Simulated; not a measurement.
Species: Fe I. Configuration: [Ne] 3s2 3p5 3d6 4s2 4d1 (not the ground configuration).

Method: scalar-relativistic Kohn-Sham, r2SCAN, spin-polarised, spherical densities, finite nucleus; open shells are filled with parallel spins first; meta-GGA in the generalised Kohn-Sham scheme; Fermi nuclear charge, rms radius 3.7377 fm; computed with a radial shooting solver on a logarithmic mesh with Libxc functionals.

Energy parts (eV):
part                      energy
total                 -34571.189
kinetic                34986.680
electron-nucleus      -82375.547
Hartree                14325.795
exchange-correlation   -1508.117

Orbitals (lengths in bohr, moments of r in powers of bohr):
| orbital | occ. | eigenvalue (eV) | <r> | <r^4> |
|---|---|---|---|---|
| 1s up | 1 | -7040.067 | 0.05846 | 0.00005448 |
| 1s down | 1 | -7039.362 | 0.05846 | 0.00005445 |
| 2s up | 1 | -844.3519 | 0.2666 | 0.01234 |
| 2s down | 1 | -841.3519 | 0.2659 | 0.01218 |
| 2p up | 3 | -720.2875 | 0.2355 | 0.009490 |
| 2p down | 3 | -717.5329 | 0.2349 | 0.009345 |
| 3s up | 1 | -113.3179 | 0.8007 | 0.8739 |
| 3s down | 1 | -104.8564 | 0.8080 | 0.9159 |
| 3p up | 3 | -77.6933 | 0.8408 | 1.186 |
| 3p down | 2 | -69.4138 | 0.8535 | 1.293 |
| 3d up | 5 | -21.8645 | 0.9904 | 3.706 |
| 3d down | 1 | -14.5626 | 1.085 | 6.559 |
| 4s up | 1 | -11.3768 | 2.528 | 86.39 |
| 4s down | 1 | -10.4407 | 2.669 | 104.3 |
| 4d up | 1 | -0.6844 | 9.345 | 17930 |

The highest occupied level is 4d up at -0.684 eV. The density falls to 0.001 e/bohr^3 at r = 4.25 bohr.

Run time: the run behind this needed 0.14 s of wall time on one thread (processor not recorded).
